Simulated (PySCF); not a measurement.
Compound: Zr(C5H4SMe)Cl3, C₆H₇Cl₃SZr (singlet state).
Cartesian coordinates in Å at the PBE0-D3(BJ)/def2-SVP level; atoms count from 1:
```xyz
18
C6H7Cl3SZr angstrom
Zr     0.1346    0.1491   -1.7004
C     -0.3305   -0.5926    0.6191
S     -1.9263   -0.1996    1.2164
C     -1.6649    1.4420    1.9094
C      0.8623    0.1798    0.6708
C      1.8657   -0.5188   -0.0483
C      1.3019   -1.7144   -0.5449
C     -0.0560   -1.7620   -0.1436
H     -2.6442    1.7591    2.2918
H     -1.3376    2.1470    1.1315
H     -0.9481    1.4139    2.7421
H      0.9829    1.1456    1.1558
H      2.8867   -0.1762   -0.2123
H      1.8111   -2.4549   -1.1608
H     -0.7739   -2.5441   -0.3849
Cl     1.8089    0.1387   -3.3534
Cl    -0.3108    2.4562   -1.3516
Cl    -1.7180   -0.8519   -2.7588
```

Probes without a nucleus sit at each ring's centroid and 1 Å off its mean plane on both sides; NICS is minus the shielding there, NICSzz its component along the normal. Level: GIAO KT2/pcSseg-1 (def2-TZVP on Zr) (PySCF, non-relativistic apart from core potentials, gas phase) on the PBE0-D3(BJ)/def2-SVP geometry, one conformer. Atoms past krypton carry core potentials. Spin–orbit coupling is left out although an atom past zinc is present.

Ring bond lengths (Å): C2–C5 1.422, C5–C6 1.418, C6–C7 1.412, C7–C8 1.417, C8–C2 1.423.

Q: What do the NICS probes read (ppm)?

A: 
```
          ring                   type  NICS(0)  NICS(1), two faces  NICS(1)zz, two faces  rms pucker (Å)  centre to ring atoms, mean (Å)
C2–C5–C6–C7–C8  5-membered carbocycle    -17.3       -25.9 / -10.1         -14.2 / -24.1            0.00                            1.21
```

Q: What can be read from them?

A: 
- C2–C5–C6–C7–C8: mean NICS(1)zz -19.2 ppm, shielded. C2, C5, C6, C7, C8 have four or more neighbours; no verdict on aromaticity is drawn. The two faces differ by 9.9 ppm, so no symmetry operation interchanges them.

Q: What field does 1 T along the ring normal induce along that normal at the first NICS(1) probe listed for ring C2–C5–C6–C7–C8, 1 Å off the ring?

A: NICSzz × B0 = -14.2 ppm × 1 T = -14 μT, against the applied field.

Q: Give the inner angles of the rings.

A: 
- C2–C5–C6–C7–C8: C2 107.7°, C5 107.9°, C6 108.2°, C7 108.2°, C8 108.0°; sum 540.0° against 540° for a flat convex ring.

Q: How do the values depend on the level or the medium?

A: 
| level | NICS(0), C2–C5–C6–C7–C8 | mean NICS(1)zz, C2–C5–C6–C7–C8 |
| --- | --- | --- |
| KT2/pcSseg-1 (def2-TZVP on Zr), gas | -17.3 | -19.2 |
| PBE0/pcSseg-1 (def2-TZVP on Zr), gas | -17.7 | -22.5 |

The geometry is the same throughout.

Wall times with 18 atoms in the input: KT2/pcSseg-1 Zr:def2-TZVP NMR shielding, 2 min; PBE0/pcSseg-1 Zr:def2-TZVP NMR shielding, 2.3 min. They ran on one thread of Arm Neoverse V2. The times give a sense of scale, and aren't a controlled comparison. The hosts were shared with other jobs, which can slow a run.
